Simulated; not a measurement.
AuMe3(PF3) (C₃H₉AuF₃P). Total charge 0; singlet. Geometry PBE-D4/def2-SVP.

Cartesian coordinates in Å:
```
Au -0.012 0.108 0.005
C -1.341 -1.197 1.101
H -0.841 -1.525 2.036
H -1.646 -2.099 0.532
H -2.254 -0.633 1.368
C -0.926 1.725 0.926
H -0.331 2.645 0.781
H -1.046 1.496 2.001
H -1.924 1.838 0.459
C 1.261 1.492 -1.020
H 1.893 2.013 -0.273
H 0.630 2.245 -1.533
H 1.920 1.010 -1.768
P 0.937 -1.792 -0.944
F 2.098 -1.715 -2.046
F -0.049 -2.801 -1.702
F 1.632 -2.809 0.077
```

In the def2 sets Au takes a core potential; there is no spin–orbit coupling.

Estimate the orbital energies around the gap (eV) with HF/def2-TZVP, PBE-D4/def2-SVP, PBE-D4/def2-TZVP, r2SCAN-D4/def2-TZVP, ωB97M-V/def2-TZVP.


```csv
orbital,HF/def2-TZVP,PBE-D4/def2-SVP,PBE-D4/def2-TZVP,r2SCAN-D4/def2-TZVP,ωB97M-V/def2-TZVP
HOMO−9,-15.14,-9.83,-9.90,-10.30,-14.03
HOMO−8,-14.60,-9.20,-9.32,-9.69,-13.29
HOMO−7,-14.50,-9.11,-9.23,-9.60,-13.19
HOMO−6,-14.27,-8.92,-9.00,-9.36,-12.92
HOMO−5,-13.79,-8.42,-8.45,-8.77,-12.42
HOMO−4,-13.50,-8.17,-8.21,-8.54,-12.14
HOMO−3,-13.27,-8.10,-8.14,-8.45,-12.12
HOMO−2,-13.16,-7.68,-7.72,-8.03,-11.74
HOMO−1,-10.73,-7.10,-7.16,-7.36,-10.42
HOMO,-9.08,-5.69,-5.82,-5.99,-8.88
LUMO,1.52,-2.04,-2.28,-2.10,0.30
LUMO+1,2.56,-1.74,-1.91,-1.72,0.80
LUMO+2,2.90,-1.22,-1.45,-1.21,1.50
LUMO+3,3.11,0.64,0.16,0.75,1.98
LUMO+4,4.10,1.01,0.54,1.06,2.76
LUMO+5,4.12,1.04,0.72,1.16,2.90
```

Timing: 5 timed runs behind this (inputs of 17 atoms) took 4.4 to 42 s of wall time each (median 11 s), on 4 threads of Arm Neoverse N1. Of these: PBE-D4/def2-SVP single point, 4.4 s; PBE-D4/def2-TZVP single point, 8.5 s; r2SCAN-D4/def2-TZVP single point, 18 s; wB97M-V/def2-TZVP single point, 42 s. This isn't a like-for-like benchmark. The hosts were shared, and the program was a development build.
